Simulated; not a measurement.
The aim was a calculation of H₂B₃O₃, charge +1, singlet, at a GFN2-xTB geometry (a state made from the parent by changing its charge) with B3LYP/STO-3G.

Here is a job for the program.
Input:
```yaml
crystal:
  atoms:
    - {symbol: B, position_ang: [0.72387614, 0.90392805, -0.38344766]}
    - {symbol: O, position_ang: [1.41431726, -0.11865209, -0.12439755]}
    - {symbol: B, position_ang: [0.56999882, -1.20043782, 0.33195212]}
    - {symbol: O, position_ang: [-0.72807143, -0.90916684, 0.38566997]}
    - {symbol: B, position_ang: [-1.34809318, 0.22880569, 0.08021571]}
    - {symbol: O, position_ang: [-0.47623294, 1.29006897, -0.37251929]}
    - {symbol: H, position_ang: [1.07910461, -2.20877624, 0.60727368]}
    - {symbol: H, position_ang: [-2.48811664, 0.44929637, 0.13910038]}
basis:
  gaussian:
    orbitals: STO-3G
hamiltonian:
  xc: b3lyp
total_charge: 1
```

The log (banner, timings and long lists left out):

```
Error: YAML parse error: error: line 2 column 3: crystal: missing field `lattice` (a structure is typed as `lattice` and `atoms`, a molecule's as `atoms` in Å alone, or read from a run's directory, `checkpoint`)
 --> <input>:2:3
  |
1 | crystal:
2 |   atoms:
  |   ^ crystal: missing field `lattice` (a structure is typed as `lattice` and `atoms`, a molecule's as `atoms` in Å alone, or read from a run's directory, `checkpoint`)
3 |     - {symbol: B, position_ang: [0.72387614, 0.90392805, -0.3834476…
4 |     - {symbol: O, position_ang: [1.41431726, -0.11865209, -0.124397…
  |
```

Question: What went wrong, and how is it mended?

Answer: periodic was left out. The program stops before any SCF cycle: `Error: YAML parse error: error: line 2 column 3: crystal: missing field 'lattice' (a structure is typed as 'lattice' and 'atoms', a molecule's as 'atoms' in Å alone, or read from a run's directory, 'checkpoint')`. Mend: periodic: [false, false, false].
```diff
 crystal:
+  periodic: [false, false, false]
   atoms:
```
The mended run converges to -297.37863 Eh.
